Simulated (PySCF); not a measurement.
[V(NCS)6]4-: what the settings change

[V(NCS)6]4- holds V(II), d3, at total charge -4. The structure is a PBE0-D3(BJ)/def2-SVP, IEF-PCM water geometry optimised for multiplicity 4; coordination octahedral, point group C1, metal–donor distances 2.11 Å.

```
19

V     0.0000    0.0000    0.0000
N     2.1125    0.0026   -0.0030
C     3.2901    0.0007   -0.0255
S     4.9263   -0.0008   -0.0586
N    -2.1127    0.0007   -0.0011
C    -3.2904   -0.0112    0.0017
S    -4.9267   -0.0294    0.0069
N     0.0056    2.1131    0.0007
C     0.0242    3.2906   -0.0104
S     0.0519    4.9271   -0.0249
N     0.0037   -2.1122    0.0021
C     0.0102   -3.2899   -0.0149
S     0.0206   -4.9264   -0.0385
N    -0.0008    0.0032    2.1135
C    -0.0052    0.0090    3.2912
S    -0.0122    0.0176    4.9277
N     0.0011    0.0046   -2.1108
C     0.0007    0.0130   -3.2885
S    -0.0007    0.0267   -4.9251
```

Method (PySCF 2.14, density fitting): CASSCF(3,5) with orbitals averaged over all microstates of the shell, strongly contracted NEVPT2 on the averaged canonical orbitals; basis x2c-TZVPall on the metal, x2c-SVPall elsewhere; spin-free X2C; IEF-PCM water; spin-orbit coupling by state interaction with the mean-field operator over all roots.

Base run: NEVPT2 ground state 4A2g-like, next 2Eg-like at 13198, then 2T1g-like at 13971 cm⁻¹, 10Dq(CASSCF) 16506, B(CASSCF) 850, ζ 165 cm⁻¹, g 1.982 1.982 1.982, μeff(300 K) 3.86 μB.

(1) What happens with orbitals averaged over the highest spin alone?

NEVPT2 lifts 4T2g-like from 14706 to 18688 cm⁻¹; on the d shell alone it tends to overshoot states that fill the eg-type orbitals. The geometry optimisation stopped short of its thresholds.

## Answers

(1) NEVPT2 ground state 4A2g-like, next 2Eg-like at 13380, then 2T1g-like at 14176 cm⁻¹, 10Dq(CASSCF) 16585, B(CASSCF) 877, ζ 169 cm⁻¹, g 1.980 1.980 1.980, μeff(300 K) 3.86 μB.

Run times: of two timed runs behind this (inputs of 19 atoms), the shorter took 2.4 min of wall time and the longer 3.2 min, on one thread of Arm Neoverse V1. The hosts were shared with other jobs, which can slow a run.
